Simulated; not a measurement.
Harmonic frequencies (cm⁻¹) at PBE0-D4/def2-TZVP from the program: 36, 106, 193, 415, 501, 599, 639, 669, 683, 1445, 2058, 2356.

Each molecule was computed in one conformer, which needn't be the lowest.

Q: Which molecule is it?
A. `O=C=[N][GeH][Cl]`•
B. `[NH][GeH3]`•
C. `N[Si](Cl)Br`•
D. `[NH][Si](F)(Cl)Cl`•

A: A.

Wall-clock times of runs on species here: PBE0-D4/def2-TZVP vibrational analysis (4 runs), 50 s to 2 min each. They ran on 2 to 4 threads of Arm Neoverse V2 (where recorded). Some shared hosts; development build.
